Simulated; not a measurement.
CH6BFGe can be A, `FB[CH2][GeH3]`, or B, `C[BH][GeH2][F]`.

Isolated molecules relaxed with PBE0-D4/def2-TZVP; ΔE leaves out vibrations. CCSD(T)/CBS is the MP2 limit (def2-TZVPP, def2-QZVPP) plus CCSD(T) − MP2 in def2-TZVPP, frozen cores. DFT in def2-TZVPP. For Ge outer-core shells are correlated without core-valence functions, which leaves a few kJ/mol of doubt a bond. Scalar relativity is left out up to krypton. One conformer a species, not always the lowest.

**Question.** Which isomer does CCSD(T)/CBS put lower? Give the gap. (Estimate.)

**Answer.** The program gave: A, by 24.9 kcal/mol.

**Question.** Give E(B) − E(A) in kcal/mol with B2PLYP, CCSD/def2-TZVPP, MP2/def2-TZVPP, PBE-D4, ωB97M-V, HF/def2-TZVPP, r2SCAN-D4. (Best estimate.)

**Answer.** Computed: B2PLYP 24.5, CCSD/def2-TZVPP 25.3, MP2/def2-TZVPP 26.6, PBE-D4 23.4, ωB97M-V 25.0, HF/def2-TZVPP 23.8, r2SCAN-D4 24.2. None reverses the order clearly.

Largest T1 diagnostic: 0.012.

From PBE to PBE0 (25 % exact exchange), in def2-TZVPP and without D4, E(B) − E(A) moves by +0.9 kcal/mol. In def2-TZVPP, CCSD(T) changes the Hartree–Fock value by +1.9 kcal/mol (the triples alone add +0.4 kcal/mol) and MP2 changes it by +2.8 kcal/mol.

Wall times of runs on species here (10 atoms): PBE-D4/def2-TZVPP single point (2 runs), 2.1 to 3.3 s each; B97M-V/def2-TZVPP single point, 8.5 s; MP2/def2-QZVPP single point (2 runs), 19 to 25 s each; PBE0-D4/def2-TZVP vibrational analysis, 2.4 min. They ran on 4 threads of Arm Neoverse V1 or virtual AMD Turin. The hosts were shared with other jobs. The program was a development build.
